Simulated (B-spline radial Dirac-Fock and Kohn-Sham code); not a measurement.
**Total and shell-resolved photoionisation of Am**

System: the Am atom in the configuration [Rn] 5f7 7s2.

Method: Dirac-Hartree-Slater photoionisation with all multipoles and Dirac-Fock thresholds. Computed with a radial finite-basis atomic code.

Computed thresholds (eV): K 124972.9, L1 23816.3, L2 22953.6, L3 18512.9, M1 6143.2, M2 5752.5, M3 4712.0, M4 4102.2, M5 3897.6, N1 1631.0, N2 1452.5, N3 1174.5, N4 891.2, N5 840.6, N6 465.8, N7 452.8, O1 376.0, O2 303.1, O3 236.0, O4 126.7, O5 116.6, O6 5.48, O7 4.30, P1 58.20, P2 35.03, P3 24.10, Q1 5.00.

```
photon energy (eV)  total (b)  K (%)  L (%)  M (%)  N (%)  O (%)  P (%)  Q (%)  tabulated (b)
             21.22  5.776e+06      –      –      –      –   95.2      –    4.8              –
             40.81  2.274e+07      –      –      –      –   57.8   42.1    0.2              –
                80  1.286e+07      –      –      –      –   89.7   10.2    0.1              –
               100  7.773e+06      –      –      –      –   90.8    9.1    0.1              –
               150  4.994e+06      –      –      –      –   94.4    5.5    0.1              –
               200  1.147e+06      –      –      –      –   85.7   14.0    0.4              –
               300     719500      –      –      –      –   87.9   11.8    0.3              –
               400     788600      –      –      –      –   92.5    7.3    0.2              –
               600  4.198e+06      –      –      –   85.4   13.7    0.8    0.0              –
               800  3.547e+06      –      –      –   87.2   12.2    0.6    0.0              –
              1000  2.965e+06      –      –      –   88.5   10.9    0.6    0.0      2.967e+06
            1253.6  2.109e+06      –      –      –   88.4   11.0    0.6    0.0      2.104e+06
            1486.9  1.532e+06      –      –      –   87.9   11.5    0.6    0.0              –
              2000     846700      –      –      –   86.9   12.3    0.7    0.0         840200
            2984.4     351600      –      –      –   85.1   14.0    0.9    0.0         347800
              4000     425100      –      –   57.8   35.4    6.3    0.5    0.0         419100
            5414.7     323700      –      –   73.1   22.3    4.3    0.3    0.0         325100
              6000     265500      –      –   74.3   21.2    4.2    0.3    0.0         264500
            8047.8     134400      –      –   75.1   20.2    4.2    0.4    0.0         133600
            9251.7      94880      –      –   75.1   20.2    4.3    0.4    0.0          94230
             12000      49050      –      –   75.0   20.1    4.4    0.5    0.0          48730
             15000      27690      –      –   74.8   20.1    4.6    0.5    0.0          27590
           17479.3      18690      –      –   74.7   20.1    4.6    0.6    0.0          18610
           22162.9      23330      –   56.7   32.3    8.7    2.0    0.3    0.0          23310
             30000      17580      –   74.1   19.3    5.2    1.2    0.2    0.0          17660
             40000       8372      –   74.6   18.9    5.1    1.2    0.2    0.0           8388
           59318.2       2968      –   74.9   18.6    5.0    1.3    0.2    0.0           2974
             80000       1336      –   75.0   18.5    5.0    1.3    0.2    0.0           1339
            100000      734.1      –   75.1   18.4    5.0    1.3    0.2    0.0          735.9
            150000       1034   76.1   18.0    4.4    1.2    0.3    0.1    0.0           1046
            200000      498.1   76.9   17.3    4.2    1.2    0.3    0.1    0.0          504.0
```

Tabulated values: Elam, Ravel and Sieber (2002) photoabsorption table (xraylib 4.2).

Problem. With what power of the photon energy does the total fall between 150000 and 200000 eV?

Solution. As E^-2.54. The non-relativistic Born limit for an s electron far above threshold is E^-3.5; near threshold and at relativistic energies the fall is slower.
